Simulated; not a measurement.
Input:

```yaml
crystal:
  periodic: [false, false, false]
  atoms:
    - { symbol: Al, position_ang: [0.0, 0.0, 0.0] }
    - { symbol: H, position_ang: [0.0, 0.0, 1.91] }
    - { symbol: F, position_ang: [1.4635, 0.0, -0.845] }
    - { symbol: F, position_ang: [-1.4635, 0.0, -0.845] }
    - { symbol: F, position_ang: [0.0832, -1.8866, 0.6275] }
    - { symbol: H, position_ang: [0.0446, -1.0119, 1.7645] }
basis:
  gaussian: { orbitals: def2-SVP }
hamiltonian:
  xc: b3lyp
relax:
  f_tol: 0.15
  max_steps: 25
  restrain:
    - { distance: [0, 4], at: 1.69, k: 30.0 }
    - { distance: [5, 1], at: 0.66, k: 30.0 }
    - { distance: [0, 1], at: 2.76, k: 30.0 }
    - { distance: [5, 4], at: 2.12, k: 30.0 }
```

Run as:

```bash
$ dft run input.yaml --threads 1 --pin off --max-ram 2048MiB --backend cpu --events-out ev --progress --plain --runs-dir out
```

Hardware: 1 thread of Arm Neoverse V2, with other jobs on the host.

Question: Roughly how long does this run take, and how much memory?

Answer: 15 s, with a peak of 0.12 GiB, for 8 ionic steps.
